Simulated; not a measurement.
Consider the ligand exchange at the Si–C bond: `C=C[SiH](F)[SiH2]F` + NH₃ → `N[SiH](F)[SiH2]F` + ethylene.

Calculated with an electronic-structure code (gas phase, PBE0-D4/def2-TZVP geometries, no zero-point term in ΔE). CBS: MP2 limit from def2 TZ/QZ plus the TZ coupled-cluster correction, frozen cores. This one scheme is used for every species. Functionals use def2-TZVPP. B3LYP here is the variant with VWN-RPA as its local correlation; programs differ in this. Each species was taken in one conformer, which may not be the lowest.

```
             level  ΔE (kJ/mol)
           PBE0-D4        -59.6
           ωB97X-V        -64.9
            B2PLYP        -66.6
             B3LYP        -67.3
    MP2/def2-TZVPP        -63.4
SCS-MP2/def2-TZVPP        -64.8
CCSD(T)/def2-TZVPP        -62.8
     HF/def2-QZVPP        -73.4
```

Problem. What does CCSD(T)/CBS give? (Best estimate.)

Solution. Computed: -63.3 kJ/mol. The listed levels differ from it by 3.7, -1.6, -3.3, -4.0, -0.1, -1.5, 0.5, -10.1 kJ/mol.

Largest T1 diagnostic among the species: 0.012.

In def2-TZVPP, CCSD(T) changes the Hartree–Fock value by +10.2 kJ/mol (the triples alone add +1.9 kJ/mol) and MP2 changes it by +9.6 kJ/mol. The D4 term adds +3.4 kJ/mol with B3LYP and +2.2 kJ/mol with PBE0; it sums over pairs of atoms, weighted by their polarisabilities, and B3LYP, whose exchange is more repulsive, gets the larger term.

CCSD(T)/CBS has its own doubt, a few kJ/mol and more with outer-core shells, so smaller differences from it don't rank the levels.

Wall times of runs on species here (4 to 12 atoms): PBE0-D4/def2-TZVPP single point (4 runs), 0.46 to 3.5 s each on 2 to 4 threads, plus one NVIDIA H100 GPU for one of the runs; MP2/def2-QZVPP single point (2 runs), 4.5 to 22 s each on 2 to 4 threads, plus one NVIDIA H100 GPU for one of the runs. They ran on AMD EPYC 7R13 or Arm Neoverse V1. The hosts and some GPUs were shared with other jobs. The program was a development build.
